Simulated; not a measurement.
cis-Ni(H2O)2(tfac)2 (C₁₀H₁₂F₆NiO₆). Total charge 0; triplet. Geometry PBE-D4/def2-SVP, basis def2-TZVP.

Cartesian coordinates in Å:
```
C 0.895 0.863 -1.560
C 0.407 0.944 -2.987
C 2.183 0.306 -1.310
C 2.734 0.127 -0.035
C 4.171 -0.417 0.083
C -2.648 0.322 0.888
C -4.053 0.879 0.937
C -2.427 -0.882 0.157
C -1.198 -1.550 0.080
C -1.091 -2.769 -0.857
F 4.987 0.533 0.592
F 4.688 -0.814 -1.100
F 4.199 -1.475 0.923
F -0.371 -2.419 -1.957
F -2.291 -3.223 -1.286
F -0.451 -3.790 -0.259
Ni 0.223 0.629 1.241
O 0.249 2.700 1.782
O 0.665 -0.227 3.156
O 0.085 1.275 -0.664
O 2.203 0.379 1.097
O -1.742 0.967 1.508
O -0.091 -1.266 0.646
H -0.727 2.696 1.914
H 0.344 3.046 0.871
H 1.627 -0.241 2.945
H 0.386 -1.140 2.933
H -0.282 1.802 -3.105
H -0.171 0.018 -3.196
H 1.231 1.005 -3.722
H 2.788 0.002 -2.172
H -4.446 1.037 -0.088
H -4.064 1.837 1.489
H -4.737 0.163 1.438
H -3.277 -1.317 -0.382
```

| run | HOMO (eV) | LUMO (eV) |
| --- | --- | --- |
| A | -9.37 | 0.12 |
| B | -5.10 | -3.36 |
| C | -5.72 | -2.86 |
| D | -6.90 | -2.02 |

LC-ωPBE has ω = 0.4 bohr⁻¹. Single mean-field runs in def2-TZVP are fitted with def2-universal-jkfit.

HOMO and LUMO are taken over both spins.

The runs used LC-ωPBE, PBE, PBE0, r2SCAN. Estimate which is which.

A LC-ωPBE (range-separated); B PBE (0 % exact exchange); C r2SCAN (0 % exact exchange); D PBE0 (25 % exact exchange). Exact exchange lowers occupied and raises empty levels; among semilocal functionals meta-GGAs tend to open the gap a little, and such runs are hard to tell apart. The gap grows from 1.74 eV (PBE) to 9.49 eV (LC-ωPBE).

Timing: 4 timed runs behind this (inputs of 35 atoms) took 8.5 to 12 s of wall time each, on one NVIDIA H100 GPU, with 2 threads of AMD EPYC 7R13. For example: PBE-D4/def2-TZVP single point, 8.5 s; LC-wPBE/def2-TZVP single point, 12 s. Launch command: `dft run in.yaml --threads 2 --pin off --events-out ev --progress --plain --max-ram 20480MiB --backend cuda --devices 0, --max-vram 18GiB`. Each time covers all that its run computed. The hosts and some GPUs were shared, and the program was a development build.
